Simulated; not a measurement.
Input:

Input:
```yaml
crystal:
  periodic: [false, false, false]
  atoms:
    - {symbol: C, position_ang: [-2.13236474, -0.25667247, -0.00891514]}
    - {symbol: C, position_ang: [-0.83356875, 0.29214143, -0.62309353]}
    - {symbol: C, position_ang: [0.31792824, -0.61455132, -0.41173196]}
    - {symbol: C, position_ang: [1.49492973, -0.23698482, 0.29670940]}
    - {symbol: O, position_ang: [1.66787308, 0.87725794, 0.79520478]}
    - {symbol: H, position_ang: [-2.38374680, -1.23606486, -0.42056042]}
    - {symbol: H, position_ang: [-2.96302737, 0.41978097, -0.21395281]}
    - {symbol: H, position_ang: [-2.03549154, -0.35860062, 1.07258435]}
    - {symbol: H, position_ang: [-0.59781764, 1.27180156, -0.20784651]}
    - {symbol: H, position_ang: [-0.98679355, 0.42038380, -1.70217082]}
    - {symbol: H, position_ang: [0.26380164, -1.62895104, -0.79556166]}
    - {symbol: H, position_ang: [2.27854392, -1.01001012, 0.38805686]}
basis:
  gaussian:
    orbitals: STO-3G
hamiltonian:
  xc: {name: PBE0}
magnetization: {spin_polarized: true, initial_magnetization: 1}
```

Task: Predict the final energy.

Result: -228.61621 Eh (PBE0/STO-3G). The basis has 32 functions.

It need not be the lowest isomer of its formula.
